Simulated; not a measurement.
# Molecular dynamics of CH4Zn

input.yaml

```yaml
crystal:
  periodic: [false, false, false]
  atoms:
    - { symbol: C, position_ang: [-0.163712, -0.413504, -0.564821] }
    - { symbol: Zn, position_ang: [0.308293, 0.699563, 0.973567] }
    - { symbol: H, position_ang: [0.639054, -1.145106, -0.800042] }
    - { symbol: H, position_ang: [-1.094767, -0.990943, -0.378558] }
    - { symbol: H, position_ang: [-0.330614, 0.200268, -1.47609] }
    - { symbol: H, position_ang: [0.683745, 1.585721, 2.199745] }
basis:
  gaussian: { orbitals: def2-SVP }
hamiltonian:
  xc: revpbe
  dispersion: d4
md:
  timestep: 0.5
  n_steps: 166
  ensemble: nvt_langevin
  temperature: 700.0
  initial_velocities: maxwell_boltzmann
  seed: 580486
  friction: 0.05
```

Command:

```bash
$ dft run input.yaml --threads 1 --pin off --max-ram 2048MiB --backend cpu --events-out ev --progress --plain --runs-dir out
```

It starts from a relaxed structure.

Output, in part (step lines, the closing report, with atoms numbered from 0):

```
md step     0: t =     0.00 fs  T =   583.3 K  F+E_penalty+E_count = -49510.19787026 eV  E_kin = 0.452410 eV  (24 SCF iters)
[... lines left out ...]
Total energy: -49509.51546057 eV, -1819.4411344212 hartree
Atom 0 at     0.130981    -0.604182    -0.589523 Å, force    -3.202083     1.691476    -1.454419 eV/Å
Atom 1 at    -0.006158     0.606309     0.922270 Å, force    -1.025744     0.584500    -0.077104 eV/Å
Atom 2 at     1.044718    -0.495401    -1.146343 Å, force     0.959484    -0.521547    -0.625740 eV/Å
Atom 3 at    -0.240636    -1.600410    -0.339459 Å, force     0.411378    -0.730697    -0.071242 eV/Å
Atom 4 at    -0.798920    -0.185111    -1.396526 Å, force     2.323902    -0.825158     2.046068 eV/Å
Atom 5 at    -0.790531     1.718914     1.759219 Å, force     0.533063    -0.198574     0.182437 eV/Å
Dipole moment:     0.196904    -0.102411     0.033406 e Å
```

The steps, from the saved trajectory:

```
time (fs)  T (K)  potential energy less start (eV)
      0.0    583                             0.000
      2.5    277                             0.141
      5.0    325                             0.122
      7.5    298                             0.199
     10.0    310                             0.220
     12.5    578                             0.303
     15.0    762                             0.191
     17.5    458                             0.286
     20.0    542                             0.260
     22.5    529                             0.299
     25.0    476                             0.390
     27.5    419                             0.480
     30.0    589                             0.592
     32.5    708                             0.601
     35.0    531                             0.631
     37.5    681                             0.621
     40.0    859                             0.513
     42.5    932                             0.491
     45.0    782                             0.446
     47.5    633                             0.517
     50.0    871                             0.362
     52.5    574                             0.384
     55.0    793                             0.287
     57.5   1000                             0.337
     60.0   1040                             0.392
     62.5   1089                             0.286
     65.0    938                             0.389
     67.5   1004                             0.189
     70.0    658                             0.235
     72.5    798                             0.260
     75.0    912                             0.357
     77.5    542                             0.785
     80.0    887                             0.477
     82.5    642                             0.676
```

All steps were run. The mean temperature of the second half is 18 % above the set value. A run of 0.083 ps of so small a system gives no equilibrium averages.

The same pairs are bonded in the first frame and the last. Pairs count as bonded within 1.25 times the sum of covalent radii (0.12 Å more for H–H).

Last frame:

```xyz
6
Properties=species:S:1:pos:R:3
C 0.131 -0.604 -0.590
Zn -0.006 0.606 0.922
H 1.045 -0.495 -1.146
H -0.241 -1.600 -0.340
H -0.799 -0.185 -1.397
H -0.790 1.719 1.759
```

Run time: 3.7 min on 1 thread of Arm Neoverse V2, with other jobs on the host, peak memory 0.11 GiB.
